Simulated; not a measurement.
Program: an electronic-structure code.

input.yaml

```yaml
crystal:
  periodic: [false, false, false]
  atoms:
    - { symbol: Ta, position_ang: [-0.213567, -0.877388, -0.424233] }
    - { symbol: O, position_ang: [1.163891, -2.101811, -0.953688] }
    - { symbol: H, position_ang: [1.780271, -2.508556, -0.364744] }
    - { symbol: O, position_ang: [0.413517, -1.030793, 1.404639] }
    - { symbol: H, position_ang: [0.706454, -0.719563, 2.240383] }
    - { symbol: O, position_ang: [-0.81683, -0.667404, -2.19456] }
    - { symbol: H, position_ang: [-1.099972, -0.382192, -3.042209] }
    - { symbol: O, position_ang: [0.141029, 1.005207, -0.318043] }
    - { symbol: H, position_ang: [0.493231, 1.473514, 0.425249] }
    - { symbol: O, position_ang: [-1.907496, -1.581834, 0.139551] }
    - { symbol: H, position_ang: [-2.108464, -1.860858, 1.019128] }
    - { symbol: P, position_ang: [1.520441, 3.327662, 2.364132] }
    - { symbol: H, position_ang: [1.737781, 3.32978, 3.758183] }
    - { symbol: H, position_ang: [0.767401, 4.51948, 2.328976] }
    - { symbol: H, position_ang: [2.755312, 3.913958, 2.017234] }
basis:
  gaussian: { orbitals: def2-SVP }
hamiltonian:
  xc: hf
neb:
  order_check: false
  images: 9
  f_tol: 0.05
  max_iterations: 8
  final_atoms:
    - { symbol: Ta, position_ang: [-0.29812407, 0.19466245, 0.50651055] }
    - { symbol: O, position_ang: [1.99957606, -0.33536333, 0.19510547] }
    - { symbol: H, position_ang: [2.13420883, -1.27355261, 0.25388645] }
    - { symbol: O, position_ang: [0.0402929, -0.18469118, 2.34849443] }
    - { symbol: H, position_ang: [0.33199724, 0.06572361, 3.20598724] }
    - { symbol: O, position_ang: [-0.32068408, 0.85007888, -1.2783816] }
    - { symbol: H, position_ang: [-0.13546753, 1.52156338, -1.90955415] }
    - { symbol: O, position_ang: [-2.13147233, 0.55636141, 0.79089253] }
    - { symbol: H, position_ang: [-2.67177176, 0.47601079, 1.56086137] }
    - { symbol: O, position_ang: [-0.20678083, -1.67230457, -0.04847574] }
    - { symbol: H, position_ang: [-0.45027756, -1.99576416, -0.90272423] }
    - { symbol: P, position_ang: [0.82759191, 2.5515302, 1.0909337] }
    - { symbol: H, position_ang: [1.88228354, 2.17646449, 1.96066311] }
    - { symbol: H, position_ang: [1.64712218, 2.78723449, -0.03732931] }
    - { symbol: H, position_ang: [2.68450449, 0.12124815, 0.66312818] }
  initial_path: idpp
  optimiser: quickmin
```

Command:

```bash
$ dft run input.yaml --threads 4 --pin off --max-ram 5120MiB --backend cpu --events-out ev --progress --plain --runs-dir out
```

Q: Does this input run?

A: The input was rejected before any iteration.

```
Error: YAML parse error: error: line 45 column 14: unknown variant `quickmin`, expected one of quadratic_models, fire, lbfgs
  --> <input>:45:14
   |
43 |     - { symbol: H, position_ang: [2.68450449, 0.12124815, 0.66312818] }
44 |   initial_path: idpp
45 |   optimiser: quickmin
   |              ^ unknown variant `quickmin`, expected one of quadratic_models, fire, lbfgs
```

Cost: the run behind this (15 atoms in its input) lasted 0.03 s of wall time on 4 threads of Arm Neoverse V2. The host was shared with other jobs. The program was a development build.
